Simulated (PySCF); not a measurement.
## What settings do to a single point of ReOF5

The sound run of ReOF5 (singlet) uses PySCF 2.14.0, RKS r2SCAN, Re def2-SVP with ECP60, O def2-SVP, F def2-SVP; non-relativistic Hamiltonian with scalar-relativistic core potentials where named; density fitting; no spin-orbit coupling, grid (50, 194), threshold 1e-8 Eh and 55 cycles, at the relaxed geometry:

```xyz
7

Re    0.0630   -0.0410    0.0412
O     1.2496   -0.7182    1.0410
F    -0.0549    1.5294    0.9968
F    -1.3390   -0.7304    1.0178
F     1.2766    0.7552   -1.0928
F    -1.2694    0.7083   -1.0758
F    -0.0152   -1.4948   -1.0878
```

There Re1 has a Mulliken charge of 1.69 e and the dipole about the centre of mass is 1.14 D. Each run below changes one thing and starts from free metal ions and neutral atoms unless it says otherwise; with 55 cycles, smearing, a level shift and second-order steps follow where DIIS fails, and their cycles count. Energy shifts count from the sound run.

```tsv
change	outcome	cycles	energy shift (eV)	largest force component (eV/Å)	charge on Re1 (e)	dipole about the centre of mass (D)
all coordinates × 1.05	converged	14	0.88	3.09	1.66	1.32
start from a density of up to 30 smeared cycles (not counted)	converged	9	0.0000	0.01	1.69	1.14
```

(1) One further run converged with energy shift (eV) -15.96, largest force component (eV/Å) 17.12, charge on Re1 (e) 1.12, dipole about the centre of mass (D) 1.15. Which change was it?
A. charge changed by +5, spin kept, limit 60 cycles
B. threshold 1e-06
C. grid (10, 14)

(2) And the other changes listed?

Unsound on purpose, so not properties of the compound: grid (10, 14).

Forces carry noise of the integration grid, about 0.01 to 0.03 eV/Å.

No frequency check is given that shows the relaxed geometry to be a minimum.

Results:

(1) C.

(2) 
```
                                          change    outcome  cycles  energy shift (eV)  largest force component (eV/Å)  charge on Re1 (e)  dipole about the centre of mass (D)
charge changed by +5, spin kept, limit 60 cycles    refused       –                  –                               –                  –                                    –
                                 threshold 1e-06  converged      12             0.0000                            0.01               1.69                                 1.14
```

Time and hardware: 6 of the runs behind this (PySCF; inputs of 7 atoms) took 5.3 s to 1.9 min of wall time each (median 8.6 s), on 2 threads of Arm Neoverse V1. The hosts were shared, so the times are rough.
